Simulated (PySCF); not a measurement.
C2H7NOSi2, SMILES CC1=N[SiH2]O[SiH2]1. Heavy atoms are numbered as in [CH3:1][C:2]1=[N:3][SiH2:4][O:5][SiH2:6]1. Hydrogens are named by the atom that carries them.

The structure is a stationary point at r2SCAN-D4/def2-SVP. The structure was generated by enumeration, and PubChem lists no compound with its InChIKey, so it may never have been made.

Level of theory: PBE/def2-TZVP (PySCF).

ESP charges are fitted to the potential on shells at 1.4 to 2.0 van der Waals radii. Atomic charges (e), one atom of each kind:

```
atom        meta-Löwdin  ESP fit    IAO  Mulliken  Löwdin
----------  -----------  -------  -----  --------  ------
C1 (CH3)          -0.36    -0.54  -0.45     -0.33   -0.29
C2                -0.02      ___  -0.05     -0.01   -0.36
N3                -0.45    -0.56  -0.52     -0.23    0.03
Si4 (SiH2)         0.89      ___   1.04      0.41    0.15
O5                -0.79    -0.37  -0.85     -0.38   -0.01
Si6 (SiH2)         0.72      ___   0.86      0.28    0.21
H on C1            0.13      ___   0.16      0.13    0.14
H on Si4          -0.10    -0.06  -0.13     -0.03   -0.04
H on Si6          -0.09    -0.06  -0.12     -0.03   -0.03
```

Question: Fill in the missing entries. (The exact figures need the calculation; the answer reports its results.)

Answer: 
- C2, ESP fit: 0.48
- Si4 (SiH2), ESP fit: 0.51
- Si6 (SiH2), ESP fit: 0.28
- H on C1, ESP fit: 0.14

Question: Give the Mayer and Wiberg (Löwdin basis) orders of the bonds. (Estimate from the structure and the level; the computed values follow.)

Answer: 
```json
[
 {"bond": "C1–C2", "Mayer": "0.94", "Wiberg": "1.33"},
 {"bond": "C2–N3", "Mayer": "1.88", "Wiberg": "2.19"},
 {"bond": "N3–Si4", "Mayer": "1.09", "Wiberg": "1.27"},
 {"bond": "Si4–O5", "Mayer": "1.11", "Wiberg": "1.49"},
 {"bond": "C2–Si6", "Mayer": "0.97", "Wiberg": "0.98"},
 {"bond": "O5–Si6", "Mayer": "1.17", "Wiberg": "1.53"}
]
```
